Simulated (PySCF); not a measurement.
# How methods differ on the fine-structure interval of Pa⁷⁴⁺

Pa⁷⁴⁺ [Ne] 3s2 3p5 [3p1/2^2 3p3/2^3, M_J = 3/2] → Pa⁷⁴⁺ [Ne] 3s2 3p5 [3p1/2^1 3p3/2^4, M_J = 1/2], as a difference of total energies. Computed with PySCF 2.14 in an uncontracted even-tempered set (17 s from 28 bohr⁻², ratio 2.4; 15 p from 37 bohr⁻², ratio 2.4; 4 d from 130 bohr⁻², ratio 2.6; 4 f from 190 bohr⁻², ratio 2.6), with the two-component X2C-1e Hamiltonian. Correlated levels: 1s2 frozen; the 50 highest virtual spinors dropped. "Screened" scales the spin-orbit matrix elements by Boettger's factors to mimic the two-electron term; Breit and QED terms are absent.

| method | fine-structure interval (cm⁻¹) |
| --- | --- |
| GHF (screened spin-orbit) | 7856400 |
| GMP2 (screened spin-orbit) | 7856400 |
| GHF (bare spin-orbit) | 8067800 |
